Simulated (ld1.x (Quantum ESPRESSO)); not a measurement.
Configuration tests for Po (Z = 84) (TM)

```json
{
  "Element": "polonium",
  "Generator": "ld1.x (Quantum ESPRESSO) 7.5",
  "Type": "norm-conserving Troullier–Martins (Kleinman–Bylander form)",
  "Functional": "PBE",
  "Relativity": "scalar-relativistic",
  "Frozen core": "[Xe] 4f14 5d10",
  "Valence charge": "6",
  "Reference configuration": "6s2 6p4",
  "Partial waves": "6s (bound): rc 1.40 bohr; 6p (bound): rc 2.25 bohr; 6d channel at 0.45 Ry: rc 1.90 bohr",
  "Local potential": "all-electron potential smoothed inside 1.15 bohr (lloc = -1)",
  "Core correction": "a·sin(br)/r model core, default radius (core density twice the valence density)"
}
```

Energies are relative to the spin-unpolarised reference configuration 6s2 6p4; without spin polarisation the order of configurations can differ from experiment.

```
valence configuration  charge  ΔE all-electron (eV)  error AE − PS (meV)
              6s2 6p3      +1                 9.209                 -8.7
              6s2 6p2      +2                26.204                  -48
              6s1 6p4      +1                21.364                  -62
              6s2 6p0      +4                86.311                 -420
            6s2 6p4.3    -0.3                -1.385                 +0.6
```

Problem. What are ΔE and the potential's error for 6s2 6p1?

Solution. ΔE = 51.713 eV all-electron; the error (AE − PS) is -162 meV.

Problem. What are ΔE and the potential's error for 6s0 6p6?

Solution. ΔE = 23.232 eV all-electron; the error (AE − PS) is -177 meV.

Levels in the configuration 6s2 6p2:

```
level  all-electron (eV)  pseudo (eV)
   6s            -33.968      -34.049
   6p            -21.156      -21.213
```

Note: ghost states, extra bound levels that the all-electron valence spectrum of the same l lacks: d at -10965.2 eV, s at -218.7 eV, p at -158.8 eV, d at -13.3 eV. A true bound ghost makes a file unfit for plane-wave use.

Time and hardware: the calculation behind this took 1.3 s of wall time on one thread (processor not recorded).
